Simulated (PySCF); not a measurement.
PySCF job for H2MgO, SMILES [OH][MgH], CAM-B3LYP/def2-TZVPD. Geometry optimised at B3LYP-D3(BJ)/def2-TZVPD.

```python
import numpy as np
from pyscf import gto, scf, dft, lo
from pyscf.data import radii
from pyscf.prop.polarizability import rks as pol

mol = gto.M(
    atom='''
    Mg    0.00000000    0.00000000   -0.68908242
    H     0.00000000    0.00000000   -2.37355659
    O     0.00000000    0.00000000    1.07698435
    H     0.00000000    0.00000000    2.02667083
    ''',
    basis='def2-TZVPD',
    charge=0,
    spin=0,
    symmetry=True,
    symmetry_subgroup='C2v',
    max_memory=1600,
    verbose=4,
)
mf = dft.RKS(mol, xc='cam-b3lyp').density_fit(auxbasis='def2-universal-jkfit')
mf.grids.level = 3
mf.conv_tol = 1e-10
mf.max_cycle = 100
mf.kernel()
mf.analyze()

# [left out here: the lines that compute and print the populations, bond orders and multipoles]
```

Output:

```
PySCF version 2.14.0

[INPUT] verbose = 4
[INPUT] num. atoms = 4
[INPUT] num. electrons = 22
[INPUT] charge = 0
[INPUT] spin (= nelec alpha-beta = 2S) = 0
[INPUT] symmetry True subgroup C2v
[INPUT] Mole.unit = angstrom
[INPUT] Symbol           X                Y                Z      unit          X                Y                Z       unit  Magmom
[INPUT]  1 Mg     0.000000000000   0.000000000000  -0.689082420000 AA    0.000000000000   0.000000000000  -1.302177051053 Bohr   0.0
[INPUT]  2 H      0.000000000000   0.000000000000  -2.373556590000 AA    0.000000000000   0.000000000000  -4.485371896257 Bohr   0.0
[INPUT]  3 O      0.000000000000   0.000000000000   1.076984350000 AA    0.000000000000   0.000000000000   2.035205461943 Bohr   0.0
[INPUT]  4 H      0.000000000000   0.000000000000   2.026670830000 AA    0.000000000000   0.000000000000   3.829852813345 Bohr   0.0

nuclear repulsion = 40.6779579509899
point group symmetry = Coov, use subgroup C2v
symmetry origin: [0. 0. 0.]
symmetry axis x: [1. 0. 0.]
symmetry axis y: [0. 1. 0.]
symmetry axis z: [0. 0. 1.]
num. orbitals of irrep A1 = 44
num. orbitals of irrep A2 = 7
num. orbitals of irrep B1 = 21
num. orbitals of irrep B2 = 21
number of shells = 37
number of NR pGTOs = 133
number of NR cGTOs = 93
basis = def2-TZVPD
ecp = {}


[settings echo left out]
init E= -276.389408336026
HOMO (A1) = -0.36102899227037  LUMO (A1) = -0.0785924145441967  gap/eV = 7.68549
cycle= 1 E= -276.384264779633  delta_E= 0.00514  |g|= 0.906  |ddm|= 1.48
HOMO (B2) = -0.125986612351506  LUMO (A1) = 0.0114006863541684  gap/eV = 3.73850
cycle= 2 E= -276.075698816373  delta_E= 0.309  |g|= 1.56  |ddm|= 1.02
HOMO (A1) = -0.352162748250947  LUMO (A1) = -0.00672851574382349  gap/eV = 9.39974
cycle= 3 E= -276.541443588694  delta_E= -0.466  |g|= 0.0583  |ddm|= 0.65
HOMO (A1) = -0.347992581141348  LUMO (A1) = -0.00245295435713899  gap/eV = 9.40261
cycle= 4 E= -276.542400331369  delta_E= -0.000957  |g|= 0.014  |ddm|= 0.0517
HOMO (A1) = -0.347132364796018  LUMO (A1) = -0.00186551869106921  gap/eV = 9.39519
cycle= 5 E= -276.5424475058  delta_E= -4.72e-05  |g|= 0.00269  |ddm|= 0.0131
HOMO (A1) = -0.34689935691236  LUMO (A1) = -0.00193914080449531  gap/eV = 9.38685
cycle= 6 E= -276.542451136497  delta_E= -3.63e-06  |g|= 0.000417  |ddm|= 0.00567
HOMO (A1) = -0.34686189010008  LUMO (A1) = -0.0019496471024425  gap/eV = 9.38554
cycle= 7 E= -276.54245121316  delta_E= -7.67e-08  |g|= 0.000152  |ddm|= 0.00106
HOMO (A1) = -0.346858838566362  LUMO (A1) = -0.00194683090750658  gap/eV = 9.38553
cycle= 8 E= -276.54245121819  delta_E= -5.03e-09  |g|= 2.91e-05  |ddm|= 0.00024
HOMO (A1) = -0.346860100624383  LUMO (A1) = -0.00194747345489077  gap/eV = 9.38555
cycle= 9 E= -276.542451218452  delta_E= -2.61e-10  |g|= 3.43e-06  |ddm|= 7.38e-05
HOMO (A1) = -0.346859798895856  LUMO (A1) = -0.00194750306528135  gap/eV = 9.38554
cycle= 10 E= -276.542451218459  delta_E= -7.62e-12  |g|= 5.81e-07  |ddm|= 1.02e-05
HOMO (A1) = -0.346859872410519  LUMO (A1) = -0.00194751986767727  gap/eV = 9.38554
Extra cycle  E= -276.542451218458  delta_E= 1.08e-12  |g|= 3.47e-07  |ddm|= 1.36e-06
converged SCF energy = -276.542451218458
**** SCF Summaries ****
Total Energy =                        -276.542451218458154
Nuclear Repulsion Energy =              40.677957950989878
One-electron Energy =                 -466.004958507811978
Two-electron Energy =                  148.784549338363945
Two-electron Coulomb Energy =          174.641076471532443
DFT Exchange-Correlation Energy =      -25.856527133168505
HOMO-LUMO gap [eV] =                     9.385543168109599
Wave-function symmetry = A1
occupancy for each irrep:     A1   A2   B1   B2
                               7    0    2    2
**** MO energy ****
MO #1 (A1 #1), energy= -46.891334157322 occ= 2
MO #2 (A1 #2), energy= -19.1423495534489 occ= 2
MO #3 (A1 #3), energy= -3.17899250094865 occ= 2
MO #4 (B1 #1), energy= -1.92449802842884 occ= 2
MO #5 (B2 #1), energy= -1.92449802842884 occ= 2
MO #6 (A1 #4), energy= -1.9179537824437 occ= 2
MO #7 (A1 #5), energy= -0.998141518187815 occ= 2
MO #8 (A1 #6), energy= -0.527996063101732 occ= 2
MO #9 (B1 #2), energy= -0.350948211536632 occ= 2
MO #10 (B2 #2), energy= -0.350948211536631 occ= 2
MO #11 (A1 #7), energy= -0.346859872410519 occ= 2
MO #12 (A1 #8), energy= -0.00194751986767727 occ= 0
MO #13 (B1 #3), energy= 0.0144012759922905 occ= 0
MO #14 (B2 #3), energy= 0.0144012759922902 occ= 0
MO #15 (A1 #9), energy= 0.0430425532172806 occ= 0
MO #16 (A1 #10), energy= 0.0688755906462804 occ= 0
MO #17 (B1 #4), energy= 0.0887303387160965 occ= 0
MO #18 (B2 #4), energy= 0.0887303387160938 occ= 0
MO #19 (A1 #11), energy= 0.107593744292124 occ= 0
MO #20 (B1 #5), energy= 0.122690522229404 occ= 0
MO #21 (B2 #5), energy= 0.122690522229415 occ= 0
MO #22 (A2 #1), energy= 0.152400028037503 occ= 0
MO #23 (A1 #12), energy= 0.152400031879253 occ= 0
MO #24 (A1 #13), energy= 0.196642081309889 occ= 0
MO #25 (B1 #6), energy= 0.20634516032208 occ= 0
MO #26 (B2 #6), energy= 0.20634516032208 occ= 0
MO #27 (A1 #14), energy= 0.218946643958619 occ= 0
MO #28 (A1 #15), energy= 0.264821918410531 occ= 0
MO #29 (A1 #16), energy= 0.301562665320033 occ= 0
MO #30 (B1 #7), energy= 0.321161825794811 occ= 0
MO #31 (B2 #7), energy= 0.321161825794806 occ= 0
MO #32 (A1 #17), energy= 0.348696192857396 occ= 0
MO #33 (B1 #8), energy= 0.360285921619442 occ= 0
MO #34 (B2 #8), energy= 0.360285921619454 occ= 0
MO #35 (B1 #9), energy= 0.392054251763517 occ= 0
MO #36 (B2 #9), energy= 0.392054251763513 occ= 0
MO #37 (A1 #18), energy= 0.44245029475293 occ= 0
MO #38 (A2 #2), energy= 0.449001140901794 occ= 0
MO #39 (A1 #19), energy= 0.449001476048271 occ= 0
MO #40 (B1 #10), energy= 0.573544685152616 occ= 0
MO #41 (B2 #10), energy= 0.573544685152611 occ= 0
MO #42 (A1 #20), energy= 0.582962364212994 occ= 0
MO #43 (A1 #21), energy= 0.58884221270446 occ= 0
MO #44 (A1 #22), energy= 0.647442505051514 occ= 0
MO #45 (A2 #3), energy= 0.662439928975631 occ= 0
MO #46 (A1 #23), energy= 0.662440270685334 occ= 0
MO #47 (A1 #24), energy= 0.801330303131671 occ= 0
MO #48 (B1 #11), energy= 0.81875250259712 occ= 0
MO #49 (B2 #11), energy= 0.818752502597131 occ= 0
MO #50 (B1 #12), energy= 0.934273079640849 occ= 0
MO #51 (B2 #12), energy= 0.934273079640834 occ= 0
MO #52 (A1 #25), energy= 0.999657283230619 occ= 0
MO #53 (A1 #26), energy= 1.19466357062944 occ= 0
MO #54 (A1 #27), energy= 1.24244013186625 occ= 0
MO #55 (B1 #13), energy= 1.70416613686449 occ= 0
MO #56 (B2 #13), energy= 1.70416613686449 occ= 0
MO #57 (B1 #14), energy= 1.7569360430935 occ= 0
MO #58 (B2 #14), energy= 1.7569360430935 occ= 0
MO #59 (A1 #28), energy= 1.77361230312997 occ= 0
MO #60 (A2 #4), energy= 1.81685194092932 occ= 0
MO #61 (A1 #29), energy= 1.81685213894149 occ= 0
MO #62 (B1 #15), energy= 1.96168345453127 occ= 0
MO #63 (B2 #15), energy= 1.96168345453126 occ= 0
MO #64 (A1 #30), energy= 2.1646561499205 occ= 0
MO #65 (A1 #31), energy= 2.21280655646613 occ= 0
MO #66 (B1 #16), energy= 2.29265668842503 occ= 0
MO #67 (B2 #16), energy= 2.29265668842503 occ= 0
MO #68 (A1 #32), energy= 2.82921771233003 occ= 0
MO #69 (A1 #33), energy= 2.85168815183005 occ= 0
MO #70 (B1 #17), energy= 2.94906052831653 occ= 0
MO #71 (B2 #17), energy= 2.94906052831655 occ= 0
MO #72 (A1 #34), energy= 3.14204313693378 occ= 0
MO #73 (A1 #35), energy= 3.42010347139222 occ= 0
MO #74 (A1 #36), energy= 4.03479701325247 occ= 0
MO #75 (A2 #5), energy= 5.21570254726698 occ= 0
MO #76 (A1 #37), energy= 5.21570822822344 occ= 0
MO #77 (A1 #38), energy= 5.24018091744656 occ= 0
MO #78 (B1 #18), energy= 5.26065022614878 occ= 0
MO #79 (B2 #18), energy= 5.26065022614878 occ= 0
MO #80 (B1 #19), energy= 5.55129415907705 occ= 0
MO #81 (B2 #19), energy= 5.55129415907705 occ= 0
MO #82 (A2 #6), energy= 6.4878053252706 occ= 0
MO #83 (A1 #39), energy= 6.48783288900964 occ= 0
MO #84 (A1 #40), energy= 6.50616584257072 occ= 0
MO #85 (A2 #7), energy= 6.52644108326977 occ= 0
MO #86 (A1 #41), energy= 6.52644416175428 occ= 0
MO #87 (B1 #20), energy= 6.5735256162557 occ= 0
MO #88 (B2 #20), energy= 6.57352561625568 occ= 0
MO #89 (B1 #21), energy= 6.62685261531684 occ= 0
MO #90 (B2 #21), energy= 6.62685261531685 occ= 0
MO #91 (A1 #42), energy= 6.82474503019844 occ= 0
MO #92 (A1 #43), energy= 7.27688858209623 occ= 0
MO #93 (A1 #44), energy= 43.7766565956508 occ= 0
 ** Mulliken pop on meta-lowdin orthogonal AOs  **
 ** Mulliken pop  **
pop of  0 Mg 1s           1.99998
pop of  0 Mg 2s           1.99963
pop of  0 Mg 3s           0.59333
pop of  0 Mg 4s           0.00221
pop of  0 Mg 5s           0.00012
pop of  0 Mg 2px          1.99975
pop of  0 Mg 2py          1.99975
pop of  0 Mg 2pz          1.99987
pop of  0 Mg 3px          0.01330
pop of  0 Mg 3py          0.01330
pop of  0 Mg 3pz          0.02471
pop of  0 Mg 4px          0.00067
pop of  0 Mg 4py          0.00067
pop of  0 Mg 4pz          0.00380
pop of  0 Mg 5px          0.00075
pop of  0 Mg 5py          0.00075
pop of  0 Mg 5pz          0.00168
pop of  0 Mg 6px          0.00009
pop of  0 Mg 6py          0.00009
pop of  0 Mg 6pz          0.00229
pop of  0 Mg 3dxy         0.00000
pop of  0 Mg 3dyz         0.00059
pop of  0 Mg 3dz^2        0.00080
pop of  0 Mg 3dxz         0.00059
pop of  0 Mg 3dx2-y2      0.00000
pop of  0 Mg 4dxy         0.00000
pop of  0 Mg 4dyz         0.00560
pop of  0 Mg 4dz^2        0.00502
pop of  0 Mg 4dxz         0.00560
pop of  0 Mg 4dx2-y2      0.00000
pop of  0 Mg 5dxy         0.00000
pop of  0 Mg 5dyz         0.00003
pop of  0 Mg 5dz^2        0.00040
pop of  0 Mg 5dxz         0.00003
pop of  0 Mg 5dx2-y2      0.00000
pop of  1 H 1s            1.44746
pop of  1 H 2s            0.01056
pop of  1 H 3s            0.00417
pop of  1 H 2px           0.00025
pop of  1 H 2py           0.00025
pop of  1 H 2pz           0.00563
pop of  1 H 3px           0.00065
pop of  1 H 3py           0.00065
pop of  1 H 3pz           0.00014
pop of  2 O 1s            1.99995
pop of  2 O 2s            1.70381
pop of  2 O 3s            0.00984
pop of  2 O 4s            0.00143
pop of  2 O 5s            0.00060
pop of  2 O 6s            0.00029
pop of  2 O 2px           1.94812
pop of  2 O 2py           1.94812
pop of  2 O 2pz           1.51663
pop of  2 O 3px           0.02001
pop of  2 O 3py           0.02001
pop of  2 O 3pz           0.00386
pop of  2 O 4px           0.00009
pop of  2 O 4py           0.00009
pop of  2 O 4pz           0.00296
pop of  2 O 5px           0.00077
pop of  2 O 5py           0.00077
pop of  2 O 5pz           0.00190
pop of  2 O 3dxy          0.00000
pop of  2 O 3dyz          0.00008
pop of  2 O 3dz^2         0.00336
pop of  2 O 3dxz          0.00008
pop of  2 O 3dx2-y2       0.00000
pop of  2 O 4dxy          0.00000
pop of  2 O 4dyz          0.00063
pop of  2 O 4dz^2         0.00092
pop of  2 O 4dxz          0.00063
pop of  2 O 4dx2-y2       0.00000
pop of  2 O 5dxy          0.00000
pop of  2 O 5dyz          0.00069
pop of  2 O 5dz^2         0.00162
pop of  2 O 5dxz          0.00069
pop of  2 O 5dx2-y2       0.00000
pop of  2 O 4f-3          0.00000
pop of  2 O 4f-2          0.00000
pop of  2 O 4f-1          0.00029
pop of  2 O 4f+0          0.00095
pop of  2 O 4f+1          0.00029
pop of  2 O 4f+2          0.00000
pop of  2 O 4f+3          0.00000
pop of  3 H 1s            0.63060
pop of  3 H 2s            0.01014
pop of  3 H 3s            0.00618
pop of  3 H 2px           0.00540
pop of  3 H 2py           0.00540
pop of  3 H 2pz           0.00146
pop of  3 H 3px           0.00222
pop of  3 H 3py           0.00222
pop of  3 H 3pz           0.00171
 [note: PySCF takes these on meta-Lowdin orbitals]
 ** Mulliken atomic charges  **
charge of    0Mg =      1.32457
charge of    1H =     -0.46976
charge of    2O =     -1.18951
charge of    3H =      0.33469
Dipole moment(X, Y, Z, Debye):  0.00000,  0.00000,  0.48162
Mulliken charges [ 0.7944 -0.2027 -0.8224  0.2306] spin [0. 0. 0. 0.]
lowdin charges [ 0.7364 -0.1971 -0.4918 -0.0475] spin [0. 0. 0. 0.]
meta_lowdin charges [ 1.3246 -0.4698 -1.1895  0.3347] spin [0. 0. 0. 0.]
IAO charges [ 1.4299 -0.5399 -1.2585  0.3685] spin [0. 0. 0. 0.]
bond order Mg1-H2: Mayer 0.957, Wiberg (Lowdin) 0.914
bond order Mg1-O3: Mayer 0.700, Wiberg (Lowdin) 1.267
bond order H2-O3: Mayer -0.010, Wiberg (Lowdin) 0.127
bond order Mg1-H4: Mayer 0.031, Wiberg (Lowdin) 0.106
bond order O3-H4: Mayer 0.995, Wiberg (Lowdin) 1.465
dipole / D [0.     0.     0.4816] traceless quadrupole (Buckingham) / D A [[ 3.3571  0.      0.    ]
 [ 0.      3.3571  0.    ]
 [ 0.      0.     -6.7143]]
ESP charges [ 1.0696 -0.4439 -1.0877  0.462 ]
Isotropic polarizability 32.2027244423
Polarizability anisotropy 6.10032298962
```

The run converged.

Cost: about 11 core-seconds (a rough figure).
